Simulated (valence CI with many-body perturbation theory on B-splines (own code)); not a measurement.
# Level structure of Db41+

Calculated by valence CI with perturbative core correlation (CI+MBPT): four valence electrons over a frozen Dirac-Fock core [Kr] 4d10 4f14, radial functions for each j: 11 s, 11 p, 9 d, 7 f, 5 g, 2 h, 1 i, with the one-electron correlation potential Σ1 (screened to all orders), the two-electron term Σ2, the three-electron term Σ3, Breit, model QED; selected single and double excitations, second order for the rest (own B-spline code, finite nucleus).

The last digits are not significant, and no measured levels were compared; by estimate large intervals hold to a few tenths of a per cent, small ones and those within an open d or f shell to about a per cent. The list stops below the first excitations out of the core. The start configuration was taken from a lighter ion of the sequence.

Levels 1 to 5 of 5, with energies above the lowest level, (5s^2 5p1/2^2) J=0. "Leading %" is the weight of the configuration and term that name the level; weights of strongly mixed levels are sums over their largest components and can fall short. In the jj column 3d3/2^4 stands for four electrons in 3d with j = 3/2. Lifetimes count E1, E2, E3, M1 and M2 decay at the calculated energies, and are blank where another channel may lead or the interval is too uncertain; long ones can be off by a factor of two.

```tsv
No.	Configuration	Term	J	E (eV)	Leading %	g	Lifetime	Second component	Leading jj
1	5s2 5p2	3P	0	0.00	68			32 % 5s2 5p2 1S	5s^2 5p1/2^2 (100 %)
2	5s2 5p2	3P	1	169.83	100	1.497	35.6 ns		5s^2 5p1/2 5p3/2 (100 %)
3	5s2 5p2	1D	2	173.04	65	1.169	143 ns	34 % 5s2 5p2 3P	5s^2 5p1/2 5p3/2 (100 %)
4	5s 5p3	3P°	2	265.47	48	1.524	26.4 ps	26 % 5s 5p3 5S°	5s 5p1/2^2 5p3/2 (98 %)
5	5s 5p3	3D°	1	276.22	31	1.121	718 fs	29 % 5s 5p3 1P°	5s 5p1/2^2 5p3/2 (97 %)
```

The ionisation energy to 5s2 5p 2P°_1/2 of the next ion comes out as 1735.2 eV. All 5 levels together are meant to be complete up to 308.00 eV.

The calculation behind this took 82 s (wall time) on one thread of Arm Neoverse V2. The host was shared, so the time is rough.
